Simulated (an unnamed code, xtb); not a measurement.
One start relaxed at several levels (xtb for GFN2-xTB, else the unnamed code in def2-TZVP; the unnamed code runs restricted): Cl3Li3, start arrangement: linear chain, atoms in the order Li-Cl-Li-Cl-Li-Cl.

```xyz
6

Li    -1.8603    -3.9434    -4.1507
Cl    -1.1162    -2.3660    -2.4904
Li    -0.3721    -0.7887    -0.8302
Cl     0.3721     0.7887     0.8302
Li     1.1162     2.3660     2.4904
Cl     1.8603     3.9434     4.1507
```
Charge 0, spin multiplicity 1.

The start has about C∞v symmetry, which a relaxation tends to keep; saddle points are then followed down their imaginary modes, and whether a run stops on one can hang on numerical noise. Bonds are judged by distance (1.2 times the sum of covalent radii, 1.32 for bridging hydrogen, 1.5 where pieces are held stiffly; atoms across a flat four-ring of two O, N, S or halogen bridges, and doubly bridged s-block atoms, are not joined).

```tsv
level	first stationary point	lowering from it (kcal/mol)	final structure	point group	Cl–Li bonds (Å)	lowest mode (cm⁻¹)	rough cost (core-s, shared machine)
GFN2-xTB	very flat minimum (lowest mode 18 cm⁻¹)	0.0	network as at the start; a linear chain Li–Cl–Li–Cl–Li–Cl	C∞v	2.003 to 2.140	18	-
PBE0-D3(BJ)	saddle of order 2 or more (40i, 40i, 20i, 20i cm⁻¹; values under 40i may be noise)	44.7	planar, 6 bonds (3 Cl with 2 neighbours, 3 Li with 2 neighbours)	D3h	2.172	94	500
```

GFN2-xTB: Another start of this set ends 30.8 kcal/mol lower at this level (planar, 6 bonds (3 Cl with 2 neighbours, 3 Li with 2 neighbours); D3h).
